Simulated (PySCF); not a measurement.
Correlation energy of Hs⁹⁴⁺ (hassium, charge +94)

[Ne] 3s2 3p2, high-spin 3P determinant. All numbers are calculated (PySCF 2.14, the non-relativistic Hamiltonian (point nucleus), in an even-tempered Gaussian basis (16 s from 40 bohr⁻², ratio 2.5; 10 p from 52 bohr⁻², ratio 2.5; 4 d from 190 bohr⁻², ratio 2.7; 4 f from 290 bohr⁻², ratio 2.7)). Frozen: 1s2; 12 electrons correlated; the 17 highest virtual orbitals of each spin left out.

```
  level  correlation energy (mhartree)
   CCSD                        -606.82
    (T)                          -1.11
CCSD(T)                        -607.93
```

Diagnostics: T1 = 0.00049, D1 = 0.0021, largest double amplitude 0.081.

A non-relativistic calculation at this Z misses sizeable relativistic shifts. Spin-orbit coupling is strong in this species (close to jj coupling), so the high-spin LS determinant is a model state, not a physical level.

Cost of the coupled-cluster step: about 30 core-seconds, for 12 correlated electrons.

Iterations:

```
CC2 = 0
CCSD nocc = (np.int64(7), np.int64(5)), nmo = (76, 76)
frozen orbitals [[0, 77, 78, 79, 80, 81, 82, 83, 84, 85, 86, 87, 88, 89, 90, 91, 92, 93], [0, 77, 78, 79, 80, 81, 82, 83, 84, 85, 86, 87, 88, 89, 90, 91, 92, 93]]
max_cycle = 100
direct = 0
conv_tol = 1e-08
conv_tol_normt = 1e-06
diis_space = 8
diis_start_cycle = 0
Init t2, MP2 energy = -0.553218239918424
Init E_corr(UCCSD) = -0.553218239918924
cycle = 1  E_corr(UCCSD) = -0.589731816305863  dE = -0.0365135764  norm(t1,t2) = 0.0190421
cycle = 2  E_corr(UCCSD) = -0.600875133975438  dE = -0.0111433177  norm(t1,t2) = 0.00691648
cycle = 3  E_corr(UCCSD) = -0.606899939739106  dE = -0.00602480576  norm(t1,t2) = 0.00258436
cycle = 4  E_corr(UCCSD) = -0.606820861346692  dE = 7.90783924e-05  norm(t1,t2) = 5.68778e-05
cycle = 5  E_corr(UCCSD) = -0.606822282634323  dE = -1.42128763e-06  norm(t1,t2) = 1.51108e-06
cycle = 6  E_corr(UCCSD) = -0.606821970288467  dE = 3.12345856e-07  norm(t1,t2) = 1.26554e-07
cycle = 7  E_corr(UCCSD) = -0.606822000431067  dE = -3.01426004e-08  norm(t1,t2) = 2.1179e-08
cycle = 8  E_corr(UCCSD) = -0.606822007717563  dE = -7.2864963e-09  norm(t1,t2) = 8.47314e-09
UCCSD converged
E(UCCSD) = -24571.35513597972  E_corr = -0.6068220077175634
UCCSD(T) correction = -0.00111206238896483
```

At this charge a non-relativistic calculation is a model, useful for the Z dependence of the correlation energy.

Spin-orbit coupling is strong in this species, so the high-spin LS determinant is a model state.
